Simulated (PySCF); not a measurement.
1-chloro-1-fluoroethene (C2H2ClF), SMILES ClC(F)=C.

Geometry optimised at TPSSh-D3(BJ)/def2-SVP.

Two levels are set side by side: TDDFT-PBE/def2-SVPD (PySCF) and TDDFT-LC-ωPBE/def2-SVPD (PySCF). Vertical, same geometry. The lowest singlet is HOMO→LUMO+1 99 % with PBE and HOMO→LUMO+1 36 %, HOMO→LUMO+2 30 %, HOMO→LUMO+4 10 %, HOMO→LUMO+6 9 % with the other functional; states are paired by order. Differences are taken from unrounded values.

```json
[
 {"quantity": "lowest singlet excitation (eV)", "TDDFT-PBE": "6.10"},
 {"quantity": "lowest triplet excitation (TDA) (eV)", "TDDFT-PBE": "4.29"},
 {"quantity": "first bright state (f over 0.05) (eV)", "TDDFT-PBE": "6.65"},
 {"quantity": "its oscillator strength", "TDDFT-PBE": "0.26"}
]
```

Problem. These are the TDDFT-PBE values. What does TDDFT-LC-ωPBE give? (The exact figures need the calculation; the answer reports its results.)

Solution. 
| quantity | TDDFT-LC-ωPBE | TDDFT-PBE minus TDDFT-LC-ωPBE |
|---|---|---|
| lowest singlet excitation (eV) | 7.06 | -0.96 |
| lowest triplet excitation (TDA) (eV) | 4.06 | 0.23 |
| first bright state (f over 0.05) (eV) | 7.23 | -0.58 |
| its oscillator strength | 0.37 | -0.11 |

A lower first singlet is the usual sign of a functional without exact exchange. Differences between two approximate levels are no errors against the true value.

Rough cost on one machine, each run with all the roots and properties that it gave: TDDFT-LC-ωPBE against TDDFT-PBE about 4 times.
